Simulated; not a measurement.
Relaxation path of C3H9SiTe (intended: SMILES C[Si](C)(C)[Te]) (all coordinates scaled by 0.88). Calculation: PBE0/def2-TZVP with def2 ECPs, unrestricted.

```xyz
14

C     -0.2716     1.5163    -0.3758
Si     0.1294     0.0705     0.3722
C      1.3305    -0.6865    -0.5181
C     -1.2265    -0.9106     0.4371
Te     0.8841     0.4141     2.4108
H     -0.5762     1.3780    -1.2709
H     -0.9667     1.9685     0.0993
H      0.4835     2.1021    -0.4113
H      2.1660    -0.2279    -0.4233
H      1.4553    -1.5896    -0.2269
H      1.1108    -0.7021    -1.4505
H     -1.5505    -1.1147    -0.4387
H     -1.0336    -1.7358     0.8792
H     -1.9344    -0.4823     0.9169
```
Charge 0, spin multiplicity 2.

Energy above the end point at the optimiser's evaluations (trial steps that it rejected included):

(evaluation, kcal/mol): (1, 140.55); (2, 36.54); (3, 2.77); (4, 2.85); (5, 0.06); (6, 0.02); (7, 0.01); (8, 0.00); (9, 0.00); (10, 0.00)

Distances along the way (Å):

```json
[
 {"evaluation": "1", "Si2–Te5": "2.20", "Si2–C3": "1.68", "Si2–C4": "1.67"},
 {"evaluation": "2", "Si2–Te5": "2.39", "Si2–C3": "1.72", "Si2–C4": "1.72"},
 {"evaluation": "4", "Si2–Te5": "2.52", "Si2–C3": "1.88", "Si2–C4": "1.88"},
 {"evaluation": "6", "Si2–Te5": "2.52", "Si2–C3": "1.88", "Si2–C4": "1.87"},
 {"evaluation": "8", "Si2–Te5": "2.52", "Si2–C3": "1.88", "Si2–C4": "1.87"},
 {"evaluation": "10", "Si2–Te5": "2.52", "Si2–C3": "1.88", "Si2–C4": "1.87"}
]
```

Outcome: the intended bonds are there; minimum (Cs). Spin–orbit coupling is left out, which matters for heavy atoms. <S²> = 0.75.
